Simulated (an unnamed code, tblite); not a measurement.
Cost and result up the ladder for `CN(C)c1ncc(-c2ncc(-c3ncc(-c4ncc(C#N)s4)s3)s2)s1` (35 atoms). Total charge 0; singlet. Geometry: PBE-D4/def2-SVP.

```xyz
35

C     2.1503   -7.1821    0.2318
N     2.2762   -5.7733   -0.1086
C     3.2578   -5.3776   -1.0971
C     1.3443   -4.8893    0.3362
N     0.3761   -5.1826    1.1919
C    -0.3751   -4.0895    1.4688
C    -0.0261   -2.9002    0.8287
C    -0.6597   -1.6210    0.9625
N    -1.7270   -1.3900    1.7176
C    -2.1083   -0.0959    1.6556
C    -1.3434    0.7455    0.8382
C    -1.5501    2.1484    0.6116
N    -2.5333    2.8547    1.1549
C    -2.4868    4.1487    0.7703
C    -1.4499    4.5050   -0.1000
C    -1.1942    5.8125   -0.6455
N    -1.9411    6.8785   -0.3867
C    -1.4788    7.9754   -1.0260
C    -0.3383    7.7979   -1.8166
C     0.3554    8.7565   -2.5878
N     0.9286    9.5621   -3.2264
S     0.1664    6.1234   -1.7299
S    -0.4801    3.0932   -0.4418
S    -0.0560   -0.1862    0.1085
S     1.3603   -3.1967   -0.2165
H     1.4017   -7.2821    1.0377
H     1.8169   -7.7812   -0.6451
H     3.1270   -7.5788    0.5790
H     3.6336   -4.3548   -0.8810
H     2.8487   -5.3874   -2.1347
H     4.1195   -6.0714   -1.0550
H    -1.2192   -4.1491    2.1707
H    -2.9771    0.2683    2.2223
H    -3.2299    4.8754    1.1284
H    -1.9883    8.9437   -0.9159
```

The unnamed code on 2 threads of AMD EPYC 7R13 on a shared host and a share (18 GiB) of an NVIDIA H100 80GB HBM3; xTB runs through tblite. Times are rough, summed over both states, and most runs start from the orbitals of an earlier one. PBE0-D4/def2-TZVP serves as the yardstick here, not as an exact answer. The other state is a triplet.

The xTB rows come from tblite. Single mean-field runs in def2-TZVP are fitted with def2-universal-jkfit.

xTB has no spin-polarisation term.

```tsv
level	functions	wall time	vertical triplet (eV)	difference from PBE0-D4/def2-TZVP (eV)
GFN2-xTB	130	-	1.59	-0.14
GFN1-xTB	140	-	1.60	-0.12
PBE-D4/def2-TZVP (with forces)	859	18 s	1.51	-0.22
PBE0-D4/def2-TZVP (with forces)	859	19 s	1.73	0.00
```
